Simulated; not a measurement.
Question: These are the eigenvalues of the occupied orbitals of an atom or ion with whole-number occupations (eV). All-electron calculation, Dirac Kohn-Sham, PBE, spin-unpolarised, spherical densities, finite nucleus; Fermi nuclear charge, rms radius of each element as measured or else 0.836 A^(1/3) + 0.57 fm. Program: a radial shooting solver on a logarithmic mesh with Libxc functionals.

1s1/2: -138333.8
2s1/2: -34991.05

Which element is it, and in what charge state? The configuration may be excited. Open shells, if any, fill j = l - 1/2 first.

Answer: Z = 95, americium, charge +91: Am91+ in [He] 2s2. The 1s level, -5083.7 hartree, gives Z - s = 100.8 by -(Z - s)^2/2, which with screening and relativity narrows Z to a few neighbours, and the depths must fix Z and the occupations together.

Timing: the run behind this took 0.02 s (wall time) on one thread (processor not recorded).
